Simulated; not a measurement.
Polarisabilities and homonuclear dispersion coefficients (atomic units). Level of theory: scalar-relativistic Kohn-Sham, LB94 model potential, spin-polarised, spherical densities, finite nucleus; open shells are filled with parallel spins first (spin-orbit coupling, left out, can overturn this in heavy ions); Fermi nuclear charge, rms radius of each element as measured or else 0.836 A^(1/3) + 0.57 fm (a radial shooting solver on a logarithmic mesh with Libxc functionals). Response by self-consistent Sternheimer equations with the Hartree and adiabatic LDA kernel, the relativistic mass of each level held fixed and spin-orbit coupling left out. For heavy and open-shell atoms this level of theory can miss by tens of per cent. "Uncoupled" leaves out the induced potential. Quadrupole and octupole values are given only where no p, d or f shell is open.

species      configuration  alpha1 (bohr^3)  alpha1, uncoupled     C6  recommended alpha1
Zn3+              [Ar] 3d9            1.466              1.810  3.352                   -
Pu            [Rn] 5f6 7s2            107.9              213.0      -          132 +/- 20
S             [Ne] 3s2 3p4            19.94              30.26  136.4        19.4 +/- 0.1
Md+          [Rn] 5f13 7s1            34.44              56.75  276.5                   -
C+            [He] 2s2 2p1            6.046              10.09  14.07                   -
No3+             [Rn] 5f13            6.076              13.31  41.97                   -
I+       [Kr] 4d10 5s2 5p4            19.58              32.02  166.7                   -
Gd2+          [Xe] 4f7 5d1            11.32              17.61  67.40                   -

Recommended values: Schwerdtfeger and Nagle, table of static dipole polarisabilities (2023 update), measured or computed.

Cost: 8 timed runs behind this took 0.22 to 3 s of wall time each (median 2 s), on one thread (processor not recorded).
